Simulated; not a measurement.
A geometry optimisation was started from the structure below. O4W, start arrangement: planar ring, atoms in the order W-O-O-O-O.

```xyz
5

W      1.4529     0.0000     0.0000
O      0.4490     1.3818     0.0000
O     -1.1754     0.8540     0.0000
O     -1.1754    -0.8540     0.0000
O      0.4490    -1.3818     0.0000
```
Charge 0, spin multiplicity 1.

Problem. What does the optimisation end at, by PBE0-D3(BJ)/def2-TZVP with def2 ECPs, restricted?

Solution. After 9 energy evaluations the energy has fallen by 109.6 kcal/mol and it ends as a complex of O2W + O2 (closest contact O2···O3 2.9 Å). Against the start: Newly counted as bonds: O3–O4 (1.71 → 1.19 Å). The end point (C2v): minimum of the loosely bound pieces.

Final geometry:
```xyz
5

W      1.9301     0.0000     0.0000
O      0.8959     1.3202     0.0000
O     -1.8610     0.5971     0.0000
O     -1.8610    -0.5971     0.0000
O      0.8959    -1.3202     0.0000
```

Another start of this set ends 118.7 kcal/mol lower at this level (three-dimensional, 5 bonds (2 O with 1 neighbour, 2 O with 2 neighbours, 1 W with 4 neighbours); C2v). Spin–orbit coupling is left out, which matters for heavy atoms. The multiplicity was held at 1; other spin states were not compared, and one may lie lower. Distances between the pieces and their soft modes are only loosely converged. Bonds are judged by distance (1.2 times the sum of covalent radii, 1.32 for bridging hydrogen, 1.5 where pieces are held stiffly; atoms across a flat four-ring of two O, N, S or halogen bridges, and doubly bridged s-block atoms, are not joined).
